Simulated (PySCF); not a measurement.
**Exercise with solution: entropy of an ideal gas**

Ga(H)(Cl)2(OH2) (Cl₂GaH₃O), SMILES O.[Cl][GaH][Cl] (of its parts, which are bonded in the computed structure), neutral, multiplicity 1.

Coordinates come from a PBE-D3(BJ)/def2-SVP optimisation. The structure was generated by enumeration; whether it is a known compound was not checked.

PBE-D3(BJ)/def2-SVP (PySCF) gives the harmonic wavenumbers 102, 121, 152, 301, 311, 379, 393, 516, 570, 629, 679, 1566, 1994, 3553, 3639 cm⁻¹ and the rotational temperatures 0.1763, 0.0844, 0.0741 K. The molar mass is 159.65 g/mol, the symmetry number 1, the spin multiplicity 1.

Problem. Work out the entropy at 298.15 K and 1 atm in the rigid-rotor, harmonic-oscillator model.

Solution. 
Translation (Sackur–Tetrode at 1 atm): S = R[1.5 ln M + 2.5 ln T − 1.16487] = 172.0 J/(mol K).
Rotation: q = (√π/σ) T^1.5/√(θA θB θC) = 275000, S = R[ln q + 3/2] = 116.6 J/(mol K).
Vibration: with u = 1.4388 ν/T, each mode gives R[u/(e^u − 1) − ln(1 − e^−u)]:
```json
[
 {"ν (cm⁻¹)": "102", "modes": "1", "u": "0.49", "S (J/(mol K))": "14.29"},
 {"ν (cm⁻¹)": "121", "modes": "1", "u": "0.58", "S (J/(mol K))": "12.90"},
 {"ν (cm⁻¹)": "152", "modes": "1", "u": "0.73", "S (J/(mol K))": "11.08"},
 {"ν (cm⁻¹)": "301", "modes": "1", "u": "1.45", "S (J/(mol K))": "5.91"},
 {"ν (cm⁻¹)": "311", "modes": "1", "u": "1.50", "S (J/(mol K))": "5.68"},
 {"ν (cm⁻¹)": "379", "modes": "1", "u": "1.83", "S (J/(mol K))": "4.36"},
 {"ν (cm⁻¹)": "393", "modes": "1", "u": "1.90", "S (J/(mol K))": "4.14"},
 {"ν (cm⁻¹)": "516", "modes": "1", "u": "2.49", "S (J/(mol K))": "2.59"},
 {"ν (cm⁻¹)": "570", "modes": "1", "u": "2.75", "S (J/(mol K))": "2.11"},
 {"ν (cm⁻¹)": "629", "modes": "1", "u": "3.04", "S (J/(mol K))": "1.68"},
 {"ν (cm⁻¹)": "679", "modes": "1", "u": "3.28", "S (J/(mol K))": "1.39"},
 {"ν (cm⁻¹)": "1566", "modes": "1", "u": "7.56", "S (J/(mol K))": "0.04"},
 {"ν (cm⁻¹)": "1994", "modes": "1", "u": "9.62", "S (J/(mol K))": "0.01"}
]
```
The stiffer modes add less than 0.005 each. Sum 66.2 J/(mol K).
Spin: R ln 1 = 0.0 J/(mol K).
Total 354.8 J/(mol K); the program's own thermochemistry gives 354.8. Translation makes up 48 % and vibration 19 %. Anharmonicity, hindered rotation and orbital degeneracy are left out.
